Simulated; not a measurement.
Candidate structures and what became of them. BH3N, drawn as [BH]N. Multiplicity 2 throughout.

Atoms are numbered as in this geometry, which each start damages in one way:

```xyz
5

B      0.7969    -0.5206     0.0178
N     -0.4851    -0.0302     0.0083
H      1.7267     0.1932    -0.0139
H     -0.7219     0.9568    -0.0236
H     -1.3166    -0.5992     0.0114
```
Charge 0, spin multiplicity 2.

A. all coordinates scaled by 0.88
B. bond B1-H3 stretched by 1.4 A
C. positions of B1 and N2 exchanged
D. bond N2-H5 stretched by 0.9 A
E. all coordinates scaled by 1.25

Q: Say which proposals end with the intended bond graph after optimisation with frozen-core CCSD(T)/def2-TZVP, unrestricted as run.

A: A, B, D, E. The others end as: C → B[NH].

```json
[
 {"": "A", "first stationary point": "minimum", "ΔE (kcal/mol)": "0.0"},
 {"": "B", "first stationary point": "minimum", "ΔE (kcal/mol)": "0.0"},
 {"": "C", "first stationary point": "minimum", "ΔE (kcal/mol)": "9.5"},
 {"": "D", "first stationary point": "minimum", "ΔE (kcal/mol)": "0.0"},
 {"": "E", "first stationary point": "minimum", "ΔE (kcal/mol)": "0.0"}
]
```

ΔE is the electronic energy of the final structure above the lowest one found. Bonds are judged by distance (1.2 times the sum of covalent radii, 1.32 for bridging hydrogen, 1.5 where pieces are held stiffly; atoms across a flat four-ring of two O, N, S or halogen bridges, and doubly bridged s-block atoms, are not joined). A few starts can't show that the lowest structure is among them.
